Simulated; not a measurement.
Reaction (substitution at a C–B bond): `BC(F)BC` + H–F → `BC(F)F` + `BC`

Computed with an electronic-structure code on PBE0-D4/def2-TZVP structures; ΔE is electronic, products minus reactants. CCSD(T)/CBS adds triple-zeta CCSD(T) − MP2 to the extrapolated MP2 energy (def2 sets, frozen cores). This one scheme is used for every species. DFT in def2-TZVPP. One conformer a species, not always the lowest.

`BC(F)BC`:

Cartesian coordinates in Å:
```
B -1.627 0.554 0.396
C -0.164 1.039 0.460
F 0.109 1.931 1.493
B 0.851 -0.148 0.363
C 0.879 -1.129 -0.842
H -2.397 0.832 1.264
H -1.971 -0.111 -0.535
H -0.015 1.568 -0.506
H 1.619 -0.282 1.272
H 0.597 -2.127 -0.476
H 0.219 -0.879 -1.674
H 1.902 -1.248 -1.214
```

H–F:

```xyz
2

F     0.250   -0.383   -0.047
H    -0.250    0.383    0.047
```

`BC(F)F`:

```xyz
7

B     0.650    0.156    0.665
C    -0.433   -0.109   -0.450
F    -1.592   -0.654    0.020
F    -0.776    1.000   -1.167
H     1.466    1.005    0.485
H     0.689   -0.563    1.613
H    -0.003   -0.836   -1.166
```

`BC`:

Cartesian coordinates in Å:
```
B 0.459 0.720 -0.210
C -0.305 -0.555 0.225
H 0.071 1.809 0.108
H 1.415 0.650 -0.929
H -0.883 -0.459 1.146
H -1.047 -0.695 -0.582
H 0.290 -1.470 0.242
```

**Question.** Is it downhill or uphill in electronic energy at CCSD(T)/CBS, and by how much? (An estimate is asked.)

**Answer.** Computed: Uphill: ΔE = +101.5 kJ/mol.

**Question.** What do these levels give: PBE-D4, r2SCAN-D4, PBE0-D4, B2PLYP, r2SCAN, PBE0, HF/def2-TZVPP, MP2/def2-TZVPP, HF/def2-QZVPP, MP2/def2-QZVPP, MP2/CBS(def2), CCSD/CBS(def2)? (Best estimate.)

**Answer.** Computed: PBE-D4 101.6, r2SCAN-D4 96.0, PBE0-D4 99.8, B2PLYP 88.3, r2SCAN 94.4, PBE0 95.0, HF/def2-TZVPP 59.2, MP2/def2-TZVPP 103.8, HF/def2-QZVPP 59.7, MP2/def2-QZVPP 107.7, MP2/CBS(def2) 110.3, CCSD/CBS(def2) 97.6 kJ/mol.

Largest T1 diagnostic among the species: 0.012.

In def2-TZVPP, CCSD(T) changes the Hartree–Fock value by +35.7 kJ/mol (the triples alone add +3.9 kJ/mol) and MP2 changes it by +44.6 kJ/mol. The D4 term adds +8.6 kJ/mol with B3LYP and +4.8 kJ/mol with PBE0; it sums over pairs of atoms, weighted by their polarisabilities, and B3LYP, whose exchange is more repulsive, gets the larger term.

B3LYP here is the variant with VWN-RPA as its local correlation; programs differ in this.

Wall times of runs on species here (2 to 12 atoms): PBE0-D4/def2-TZVPP single point (4 runs), 0.15 to 2.9 s each on 2 to 4 threads; PBE-D4/def2-TZVPP single point (4 runs), 0.2 to 3.3 s each on 2 to 4 threads; CCSD(T)/def2-QZVPP single point (2 runs), 0.75 to 6.5 s each on 2 threads, plus one NVIDIA H100 GPU for one of the runs; PBE0-D4/def2-TZVP relaxation (4 runs), 0.76 to 34 s each on 2 to 4 threads; MP2/def2-QZVPP single point (2 runs), 13 to 39 s each on 2 to 4 threads; PBE0-D4/def2-TZVP vibrational analysis (3 runs), 1.2 to 67 s each on 2 threads. The processor was Arm Neoverse V1 (where recorded). Some hosts and some GPUs were shared with other jobs. The program was a development build.
